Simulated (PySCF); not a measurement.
Cl2Se, charge +2, singlet, at a GFN2-xTB geometry of the parent state (a state made from the parent by changing its charge); DF-R2SCAN/cc-pVTZ in PySCF.

PySCF was given this input:
```python
from pyscf import gto, scf, dft

mol = gto.M(
    atom='''
Se    0.001260    0.001146    0.645959
Cl    1.045662    1.264667   -0.650246
Cl   -1.048182   -1.266959   -0.641672
''',
    basis='cc-pvtz',
    charge=2,
    spin=0,
    verbose=4,
)

mf = dft.RKS(mol)
mf.xc = 'r2scan'
mf = mf.density_fit(auxbasis='def2-universal-jkfit')
mf.kernel()
```

Output, abridged:

```
PySCF version 2.14.0

[INPUT] verbose = 4
[INPUT] num. atoms = 3
[INPUT] num. electrons = 66
[INPUT] charge = 2
[INPUT] spin (= nelec alpha-beta = 2S) = 0
[INPUT] symmetry False subgroup None
[INPUT] Mole.unit = angstrom
[INPUT] Symbol           X                Y                Z      unit          X                Y                Z       unit  Magmom
[INPUT]  1 Se     0.001260000000   0.001146000000   0.645959000000 AA    0.002381054917   0.002165626139   1.220685597698 Bohr   0.0
[INPUT]  2 Cl     1.045662000000   1.264667000000  -0.650246000000 AA    1.976014798865   2.389874268775  -1.228786853594 Bohr   0.0
[INPUT]  3 Cl    -1.048182000000  -1.266959000000  -0.641672000000 AA   -1.980776908699  -2.394205521053  -1.212584341802 Bohr   0.0

nuclear repulsion = 339.266387522918
number of shells = 28
number of NR pGTOs = 229
number of NR cGTOs = 111
basis = cc-pvtz
ecp = {}

******** <class 'pyscf.df.df_jk.DFRKS'> ********
method = DFRKS
initial guess = minao
damping factor = 0
level_shift factor = 0
DIIS = <class 'pyscf.scf.diis.CDIIS'>
diis_start_cycle = 1
diis_space = 8
diis_damp = 0
SCF conv_tol = 1e-09
SCF conv_tol_grad = None
SCF max_cycles = 50
direct_scf = False
XC library pyscf.dft.libxc version 7.1.2
    S. Lehtola, C. Steigemann, M. J. T. Oliveira, and M. A. L. Marques,  SoftwareX 7, 1–5 (2018)
XC functionals = r2scan
    J. W. Furness, A. D. Kaplan, J. Ning, J. P. Perdew, and J. Sun,  J. Phys. Chem. Lett. 11, 8208–8215 (2020)
    J. W. Furness, A. D. Kaplan, J. Ning, J. P. Perdew, and J. Sun,  J. Phys. Chem. Lett. 11, 9248–9248 (2020)
    J. W. Furness, A. D. Kaplan, J. Ning, J. P. Perdew, and J. Sun,  J. Phys. Chem. Lett. 11, 8208–8215 (2020)
    J. W. Furness, A. D. Kaplan, J. Ning, J. P. Perdew, and J. Sun,  J. Phys. Chem. Lett. 11, 9248–9248 (2020)
radial grids:
    Treutler-Ahlrichs [JCP 102, 346 (1995); DOI:10.1063/1.469408] (M4) radial grids

becke partition: Becke, JCP 88, 2547 (1988); DOI:10.1063/1.454033
pruning grids: <function nwchem_prune>
grids dens level: 3
symmetrized grids: False
atomic radii adjust function: <function treutler_atomic_radii_adjust>
small_rho_cutoff = 0
Set gradient conv threshold to 3.16228e-05
Initial guess from minao.
tot grids = 58184
init E= -3321.48097271561
  HOMO = -0.348193515820583  LUMO = -0.230145790317855  gap/eV = 3.21224
cycle= 1 E= -3320.83483982055  delta_E= 0.646  |g|= 0.809  |ddm|= 1.82
  HOMO = -0.798215240409014  LUMO = -0.784039036458895  gap/eV = 0.38575
cycle= 2 E= -3319.80465357617  delta_E= 1.03  |g|= 2.07  |ddm|= 1.89
  HOMO = -0.837810536728884  LUMO = -0.760757852444462  gap/eV = 2.09671
cycle= 3 E= -3321.01420326021  delta_E= -1.21  |g|= 0.246  |ddm|= 1.43
  HOMO = -0.789113077368166  LUMO = -0.731960148800636  gap/eV = 1.55521
cycle= 4 E= -3321.02106102027  delta_E= -0.00686  |g|= 0.153  |ddm|= 0.271
  HOMO = -0.795504480896675  LUMO = -0.729603607149949  gap/eV = 1.79325
cycle= 5 E= -3321.02864106611  delta_E= -0.00758  |g|= 0.0118  |ddm|= 0.118
  HOMO = -0.794168136926219  LUMO = -0.72883440714072  gap/eV = 1.77782
cycle= 6 E= -3321.0286776639  delta_E= -3.66e-05  |g|= 0.00453  |ddm|= 0.0108
  HOMO = -0.794201752122983  LUMO = -0.728847854874851  gap/eV = 1.77837
cycle= 7 E= -3321.02868029522  delta_E= -2.63e-06  |g|= 0.00259  |ddm|= 0.00404
  HOMO = -0.794218578470872  LUMO = -0.728819693850574  gap/eV = 1.77959
cycle= 8 E= -3321.02867983341  delta_E= 4.62e-07  |g|= 0.00279  |ddm|= 0.00417
  HOMO = -0.794235732117592  LUMO = -0.728785556739891  gap/eV = 1.78099
cycle= 9 E= -3321.02868274881  delta_E= -2.92e-06  |g|= 7.39e-05  |ddm|= 0.00252
  HOMO = -0.79422827838595  LUMO = -0.728777339227798  gap/eV = 1.78101
cycle= 10 E= -3321.02868275031  delta_E= -1.5e-09  |g|= 2.18e-05  |ddm|= 6.11e-05
  HOMO = -0.794226712352191  LUMO = -0.728776077885316  gap/eV = 1.78100
cycle= 11 E= -3321.02868275041  delta_E= -9.82e-11  |g|= 3.42e-06  |ddm|= 1.42e-05
  HOMO = -0.794226174804662  LUMO = -0.728776312919247  gap/eV = 1.78098
Extra cycle  E= -3321.02868275039  delta_E= 1.46e-11  |g|= 1.03e-05  |ddm|= 1.08e-05
converged SCF energy = -3321.02868275039
```
